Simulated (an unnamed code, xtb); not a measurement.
One start, two levels: [Cl5Si2]+ (intended: bonds 5 Cl–Si, 1 Si–Si), torsions set: Cl1-Si2-Si4-Cl5 = 180 deg.

```xyz
7

Cl     1.8947     1.2333    -1.8056
Si     0.1671     0.9310    -0.9323
Cl    -1.3189     2.0935    -1.4543
Si    -0.1293    -0.7732     0.7658
Cl    -2.0473    -0.6457     1.3014
Cl     0.3049    -2.5060    -0.1239
Cl     1.1290    -0.3330     2.2489
```
Charge +1, spin multiplicity 1.

With GFN2-xTB in xtb 6.7.1 the first stationary point (very flat minimum (lowest mode 3i cm⁻¹; its symmetry is not resolved)) lies 0.02 kcal/mol below the start; the intended bonds are there; point group Cs.

Question: What does PBE0/def2-TZVP, restricted (unnamed code) give from the same start?

Answer: The same connectivity: the first stationary point (very flat minimum (lowest mode 4i cm⁻¹; its symmetry is not resolved)) lies 0.64 kcal/mol below the start; the intended bonds are there; point group Cs.
Bonds (Å): Cl1–Si2 1.972, Si2–Cl3 1.972, Si2–Si4 2.391, Si4–Cl5 1.996, Si4–Cl6 2.000, Si4–Cl7 2.000; angles (°): Cl1–Si2–Cl3 115.4, Cl1–Si2–Si4 121.1, Cl3–Si2–Si4 123.5, Si2–Si4–Cl5 105.6, Si2–Si4–Cl6 103.4, Si2–Si4–Cl7 103.4, Cl5–Si4–Cl6 114.3, Cl5–Si4–Cl7 114.3, Cl6–Si4–Cl7 114.0.  Bonds are judged by distance (1.2 times the sum of covalent radii, 1.32 for bridging hydrogen, 1.5 where pieces are held stiffly; atoms across a flat four-ring of two O, N, S or halogen bridges, and doubly bridged s-block atoms, are not joined).
